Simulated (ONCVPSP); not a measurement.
**Logarithmic derivatives: Br, ONCV**

bromine, optimised norm-conserving Vanderbilt (ONCV), made with ONCVPSP 4.0.1 (PBE, scalar-relativistic). Core [Ne] 3s2, reference 3p6 3d10 4s2 4p3 (charge +2). Waves: 4s: rc 1.10 bohr, ncon 3, nbas 6, qcut 5.3 1/bohr, 2 projectors, debl 1 Ha; 3p+4p: rc 1.10 bohr, ncon 4, nbas 7, qcut 11.6 1/bohr, 2 projectors; 3d: rc 0.75 bohr, ncon 3, nbas 8, qcut 22.8 1/bohr, 2 projectors, debl 3.7 Ha. Local part: polynomial inside 0.65 bohr (lpopt 5, dvloc0 2 Ha). Core correction: polynomial model core, fcfact 0.45.

In the s channel the program set the typed energies aside and used -1.538, 0.250 Ha.

The phase is arctan(r·R′/R) of the radial function R(r), unwrapped; energies in Ha, scanned from -9 to 5 Ha. A pole is an energy at which the radial function vanishes at the test radius. The pseudo phase is shifted by a multiple of π to meet the all-electron one at the reference energy, and phase errors are pseudo minus all-electron; the curves can meet again beyond the range given. Levels narrower than the energy grid can be missing from the lists of poles.

```json
{"channel": "s", "radius (bohr)": "1.11", "reference energy (Ha)": "-1.54", "poles, all-electron": "none", "poles, pseudo": "-8.06", "unbroken range about the reference energy with phases within 0.05 rad": "above -7.2", "phase error 1 Ha above the reference energy (rad)": "-0.000"}
{"channel": "p", "radius (bohr)": "1.11", "reference energy (Ha)": "-1.04", "poles, all-electron": "-6.82", "poles, pseudo": "-6.82", "unbroken range about the reference energy with phases within 0.05 rad": "the whole range", "phase error 1 Ha above the reference energy (rad)": "+0.000"}
{"channel": "d", "radius (bohr)": "0.76", "reference energy (Ha)": "-3.34", "poles, all-electron": "0.02", "poles, pseudo": "0.02", "unbroken range about the reference energy with phases within 0.05 rad": "the whole range", "phase error 1 Ha above the reference energy (rad)": "-0.000"}
```

Note: ghosts flagged at negative energy: s at -225.8 eV; GHOST(+) flags only above 600 eV. A true bound ghost makes a file unfit for plane-wave use.

Phases in the d channel:

| E (Ha) | all-electron | pseudo |
| --- | --- | --- |
| -8.96 | 0.845 | 0.845 |
| -8.60 | 0.793 | 0.793 |
| -8.24 | 0.731 | 0.731 |
| -7.88 | 0.658 | 0.658 |
| -7.52 | 0.570 | 0.570 |
| -7.16 | 0.463 | 0.463 |
| -6.80 | 0.336 | 0.336 |
| -6.44 | 0.184 | 0.184 |
| -6.08 | 0.010 | 0.010 |
| -5.72 | -0.180 | -0.180 |
| -5.36 | -0.375 | -0.375 |
| -5.00 | -0.561 | -0.561 |
| -4.64 | -0.728 | -0.728 |
| -4.28 | -0.872 | -0.872 |
| -3.92 | -0.993 | -0.993 |
| -3.56 | -1.094 | -1.094 |
| -3.20 | -1.178 | -1.178 |
| -2.84 | -1.249 | -1.249 |
| -2.48 | -1.310 | -1.310 |
| -2.12 | -1.362 | -1.362 |
| -1.76 | -1.407 | -1.407 |
| -1.40 | -1.447 | -1.447 |
| -1.04 | -1.483 | -1.483 |
| -0.68 | -1.515 | -1.515 |
| -0.32 | -1.545 | -1.545 |
| 0.04 | -1.572 | -1.572 |
| 0.40 | -1.598 | -1.598 |
| 0.76 | -1.622 | -1.622 |
| 1.12 | -1.645 | -1.645 |
| 1.48 | -1.668 | -1.668 |
| 1.84 | -1.690 | -1.690 |
| 2.20 | -1.711 | -1.711 |
| 2.56 | -1.733 | -1.733 |
| 2.92 | -1.754 | -1.754 |
| 3.28 | -1.776 | -1.776 |
| 3.64 | -1.799 | -1.799 |
| 4.00 | -1.822 | -1.822 |
| 4.36 | -1.846 | -1.846 |
| 4.72 | -1.872 | -1.871 |

Cost: the ONCVPSP run behind this took 7.5 s on one thread (processor not recorded).
